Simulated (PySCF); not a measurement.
B3LYP has the VWN-RPA correlation part, as in Gaussian. Delta-SCF ions had no search for a lower state. Excitations are Tamm–Dancoff values on a coarser integration grid. The basis has no diffuse functions, so Rydberg states are missing or too high.

## Si8Cl8 cube `Cl[Si]12[Si]3(Cl)[Si]4(Cl)[Si]1(Cl)[Si]1(Cl)[Si]2(Cl)[Si]3(Cl)[Si]41Cl` (charge 0, multiplicity 1)

The numbers are results of B3LYP-D3(BJ)/def2-SVP // PBE-D3(BJ)/def2-SVP run with PySCF 2.14.0, not measurements.

- HOMO = -6.41 eV
- dipole moment = 0.02 D
- LUMO = -3.32 eV
- HOMO–LUMO gap = 3.09 eV
- S1 excitation (TDA) = 2.29 eV
- S1 oscillator strength = 0.000
- T1 excitation (TDA) = 2.01 eV
- S1–T1 gap (TDA) = 0.28 eV
- vertical ionisation energy (Delta-SCF) = 7.79 eV
- adiabatic ionisation energy (no zero-point term) = 7.47 eV
- hole reorganisation energy (four-point) = 0.630 eV
- vertical electron affinity (Delta-SCF) = 1.95 eV
- adiabatic electron affinity (no zero-point term) = 2.95 eV
- electron reorganisation energy (four-point) = 1.317 eV
- total energy = -5996.3726 Ha
- cost = about 22 core-minutes (a rough figure, for the run at the neutral geometry only, without the relaxed ions)

```xyz
16

Cl     0.3434     3.0073     2.6608
Si    -0.1189     1.6348     1.1626
Si     1.7004    -0.0611     1.0710
Cl     3.2226     0.5198     2.3693
Si    -0.0638    -1.5778     1.2421
Cl    -0.2049    -3.5542     1.8859
Si    -1.8245    -0.0002     1.2882
Cl    -3.5134     0.0007     2.4876
Si    -1.7032    -0.0572    -1.0750
Cl    -3.2239     0.5304    -2.3723
Si     0.1162     1.6391    -1.1583
Cl    -0.3392     3.0220    -2.6487
Si     1.8228     0.0061    -1.2913
Cl     3.5128     0.0117    -2.4893
Si     0.0633    -1.5731    -1.2432
Cl     0.2103    -3.5484    -1.8893
```
Charge 0, spin multiplicity 1.
